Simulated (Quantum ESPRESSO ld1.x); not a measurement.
Am XXII, configuration [Xe] 4f14 5d6 (the NIST ground configuration). Method: scalar-relativistic Kohn-Sham, LDA (Slater exchange, VWN5 correlation), spin-polarised, spherical densities, point nucleus; open shells are filled with parallel spins first; computed with ld1.x of Quantum ESPRESSO 7.5.

Unscreened Slater integrals over Kohn-Sham orbitals (eV). They are taken over the spin-up orbitals.

integral    value
F0(5d,5d)  32.839
F2(5d,5d)  17.516
F4(5d,5d)  12.098
F0(5d,5p)  34.387
F2(5d,5p)  18.228
G1(5d,5p)  22.901
G3(5d,5p)  14.591
F0(5d,5s)  35.752
G2(5d,5s)  16.437
F0(5d,4f)  41.058
F2(5d,4f)  12.068
F4(5d,4f)  6.0606
G1(5d,4f)  3.4744
G3(5d,4f)  3.7110
G5(5d,4f)  3.1291
F0(5p,5p)  36.276
F2(5p,5p)  19.605
F0(5p,5s)  37.987
G1(5p,5s)  25.166
F0(5p,4f)  44.438
F2(5p,4f)  14.326
G2(5p,4f)  4.3911
G4(5p,4f)  4.0874
F0(5s,5s)  40.105
F0(5s,4f)  48.186
G3(5s,4f)  5.6233
F0(4f,4f)  74.748
F2(4f,4f)  38.801
F4(4f,4f)  25.115
F6(4f,4f)  18.308

Derived for the open shells (J is the average intra-shell exchange parameter used in DFT+U). 5d: Racah B = F2/49 - 5 F4/441 = 0.2203 eV, C = 35 F4/441 = 0.9602 eV, C/B = 4.36, F4/F2 = 0.691, J = (F2 + F4)/14 = 2.115 eV.

Run time: the run behind this took 0.99 s on one thread (processor not recorded).
